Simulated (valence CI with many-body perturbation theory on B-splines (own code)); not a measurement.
Energy levels of Es L

Computed by relativistic CI+MBPT: four valence electrons over a frozen Dirac-Fock core [Kr] 4d10, a basis of 7 s, 7 p, 7 d, 7 f, 4 g, 2 h functions for each j, with the one-electron correlation potential Σ1, the two-electron term Σ2, the three-electron term Σ3, Breit, model QED; selected CI, second order for the rest, scaled by the run's own slope (own B-spline code, finite nucleus).

No measured spectrum was set against this ion. As an estimate, large intervals hold to a few tenths of a per cent, small ones and those within an open d or f shell to about a per cent. The list stops below the first excitations out of the core.

Levels 1 to 45 of 107, with energies above the lowest level, (4f5/2^4) J=4. "Leading %" is the weight of the configuration and term that name the level; weights of strongly mixed levels are sums over their largest components and can fall short. In the jj column 3d3/2^4 stands for four electrons in 3d with j = 3/2. Lifetimes count E1, E2, E3, M1 and M2 decay at the calculated energies, and are blank where another channel may lead or the interval is too uncertain; long ones can be off by a factor of two.

| No. | Configuration | Term | J | E (cm⁻¹) | Leading % | Second component | g | Lifetime | Leading jj |
| --- | --- | --- | --- | --- | --- | --- | --- | --- | --- |
| 1 | 4f4 | 5I | 4 | 0 | 40 | 39 % 4f4 3H | 0.768 |  | 4f5/2^4 (94 %) |
| 2 | 4f4 | 3F | 2 | 49910 | 38 | 17 % 4f4 3D | 0.856 | 27.1 s | 4f5/2^4 (98 %) |
| 3 | 4f4 | 5I | 5 | 144210 | 70 | 25 % 4f4 3H | 0.939 | 9.04 μs | 4f5/2^3 4f7/2 (96 %) |
| 4 | 4f4 | 3P | 0 | 155230 | 58 | 30 % 4f4 5D |  | 142 ms | 4f5/2^4 (96 %) |
| 5 | 4f4 | 5I | 4 | 174020 | 34 | 20 % 4f4 3G | 0.951 | 10.9 μs | 4f5/2^3 4f7/2 (93 %) |
| 6 | 4f4 | 5F | 1 | 184970 | 60 | 34 % 4f4 3D | 0.254 | 20.0 μs | 4f5/2^3 4f7/2 (98 %) |
| 7 | 4f4 | 3K | 6 | 187610 | 42 | 32 % 4f4 5I | 0.967 | 545 μs | 4f5/2^3 4f7/2 (91 %) |
| 8 | 4f4 | 3L | 7 | 196450 | 36 | 35 % 4f4 3K | 0.984 | 94.1 ms | 4f5/2^3 4f7/2 (95 %) |
| 9 | 4f4 | 3G | 3 | 198830 | 45 | 24 % 4f4 5F | 0.956 | 26.5 μs | 4f5/2^3 4f7/2 (98 %) |
| 10 | 4f4 | 5G | 2 | 202170 | 40 | 16 % 4f4 3D | 0.771 | 20.8 μs | 4f5/2^3 4f7/2 (98 %) |
| 11 | 4f4 | 3M | 8 | 202200 | 32 | 26 % 4f4 1L | 0.997 | 629 ms | 4f5/2^3 4f7/2 (97 %) |
| 12 | 4f4 | 5G | 3 | 208480 | 39 | 30 % 4f4 3F | 1.059 | 8.71 μs | 4f5/2^3 4f7/2 (99 %) |
| 13 | 4f4 | 3P | 2 | 219400 | 30 | 22 % 4f4 5S | 1.313 | 54.0 μs | 4f5/2^3 4f7/2 (95 %) |
| 14 | 4f4 | 3G | 5 | 238680 | 24 | 23 % 4f4 3I | 1.052 | 81.0 μs | 4f5/2^3 4f7/2 (94 %) |
| 15 | 4f4 | 3F | 4 | 267970 | 27 | 22 % 4f4 1G | 1.118 | 113 μs | 4f5/2^3 4f7/2 (92 %) |
| 16 | 4f4 | 5D | 1 | 290130 | 62 | 38 % 4f4 3P | 1.492 | 14.0 μs | 4f5/2^3 4f7/2 (97 %) |
| 17 | 4f4 | 5G | 4 | 307560 | 24 | 18 % 4f4 3H | 1.095 | 47.4 μs | 4f5/2^3 4f7/2 (81 %) |
| 18 | 4f4 | 3H | 6 | 313110 | 24 | 22 % 4f4 5I | 1.043 | 15.6 μs | 4f5/2^3 4f7/2 (64 %) |
| 19 | 4f4 | 5I | 6 | 319320 | 35 | 32 % 4f4 3K | 1.017 | 6.60 μs | 4f5/2^2 4f7/2^2 (66 %) |
| 20 | 4f4 | 3G | 5 | 332410 | 26 | 22 % 4f4 5G | 1.130 | 66.0 μs | 4f5/2^3 4f7/2 (74 %) |
| 21 | 4f4 | 5D | 2 | 335550 | 39 | 15 % 4f4 3F | 1.277 | 46.5 μs | 4f5/2^3 4f7/2 (74 %) |
| 22 | 4f4 | 5D | 3 | 336510 | 26 | 24 % 4f4 3F | 1.157 | 82.8 μs | 4f5/2^3 4f7/2 (79 %) |
| 23 | 4f4 | 5I | 7 | 340560 | 50 | 34 % 4f4 3L | 1.045 | 8.98 μs | 4f5/2^2 4f7/2^2 (91 %) |
| 24 | 4f4 | 3M | 8 | 352160 | 39 | 30 % 4f4 5I | 1.060 | 10.2 μs | 4f5/2^2 4f7/2^2 (94 %) |
| 25 | 4f4 | 3H | 4 | 358770 | 27 | 19 % 4f4 5F | 0.996 | 4.46 μs | 4f5/2^2 4f7/2^2 (96 %) |
| 26 | 4f4 | 3G | 5 | 363240 | 17 | 16 % 4f4 5I | 1.066 | 6.22 μs | 4f5/2^2 4f7/2^2 (91 %) |
| 27 | 4f4 | 5F | 2 | 366740 | 56 | 32 % 4f4 1D | 0.975 | 5.64 μs | 4f5/2^2 4f7/2^2 (97 %) |
| 28 | 4f4 | 3G | 3 | 369660 | 45 | 27 % 4f4 5F | 0.955 | 6.23 μs | 4f5/2^2 4f7/2^2 (98 %) |
| 29 | 4f4 | 3P | 1 | 379070 | 62 | 25 % 4f4 5F | 1.010 | 8.45 μs | 4f5/2^2 4f7/2^2 (98 %) |
| 30 | 4f4 | 5S | 2 | 383460 | 38 | 23 % 4f4 1D | 1.297 | 7.12 μs | 4f5/2^2 4f7/2^2 (89 %) |
| 31 | 4f4 | 3M | 9 | 385200 | 72 | 28 % 4f4 3L | 1.031 | 13.2 μs | 4f5/2^2 4f7/2^2 (100 %) |
| 32 | 4f4 | 3L | 8 | 388820 | 61 | 34 % 4f4 1L | 1.008 | 25.8 μs | 4f5/2^2 4f7/2^2 (98 %) |
| 33 | 4f4 | 3F | 4 | 392350 | 44 | 17 % 4f4 5F | 1.194 | 9.90 μs | 4f5/2^2 4f7/2^2 (96 %) |
| 34 | 4f4 | 3P | 0 | 397700 | 90 | 9 % 4f4 5D |  | 24.1 μs | 4f5/2^2 4f7/2^2 (98 %) |
| 35 | 4f4 | 3H | 5 | 399420 | 41 | 23 % 4f4 3I | 1.039 | 12.6 μs | 4f5/2^2 4f7/2^2 (92 %) |
| 36 | 4f4 | 3I | 6 | 401950 | 51 | 30 % 4f4 3H | 1.032 | 15.5 μs | 4f5/2^2 4f7/2^2 (97 %) |
| 37 | 4f4 | 3F | 2 | 401980 | 39 | 28 % 4f4 5G | 0.729 | 5.83 μs | 4f5/2^2 4f7/2^2 (97 %) |
| 38 | 4f4 | 3I | 7 | 412590 | 40 | 32 % 4f4 1K | 1.040 |  | 4f5/2^2 4f7/2^2 (96 %) |
| 39 | 4f4 | 3D | 3 | 413030 | 38 | 38 % 4f4 3F | 1.126 | 14.3 μs | 4f5/2^2 4f7/2^2 (89 %) |
| 40 | 4f4 | 5G | 4 | 414040 | 25 | 20 % 4f4 3H | 1.043 | 6.31 μs | 4f5/2^2 4f7/2^2 (80 %) |
| 41 | 4f4 | 1I | 6 | 419480 | 33 | 33 % 4f4 3H | 1.059 | 17.0 μs | 4f5/2^2 4f7/2^2 (89 %) |
| 42 | 4f4 | 1N | 10 | 429910 | 52 | 48 % 4f4 3M | 1.040 | 1.33 ms | 4f5/2^2 4f7/2^2 (96 %) |
| 43 | 4f4 | 3H | 4 | 439120 | 39 | 27 % 4f4 3F | 1.097 | 10.5 μs | 4f5/2^2 4f7/2^2 (98 %) |
| 44 | 4f4 | 3K | 6 | 445050 | 39 | 33 % 4f4 5G | 1.076 | 12.8 μs | 4f5/2^2 4f7/2^2 (93 %) |
| 45 | 4f4 | 3I | 5 | 447720 | 30 | 24 % 4f4 3H | 1.031 | 16.2 μs | 4f5/2^2 4f7/2^2 (83 %) |

Where two levels of one J and parity lie close, their mixing, g and order are uncertain.

The ionisation energy to 4f3 4I°_9/2 of the next ion comes out as 2630.7 eV (NIST: 2580 ± 120 eV (theoretical)). All 107 levels together are meant to be complete up to 2236000 cm⁻¹.

Time and hardware: the calculation behind this took 2.5 min (wall time) on one thread of Intel Xeon at 2.3 GHz. The host was shared, so the time is rough.
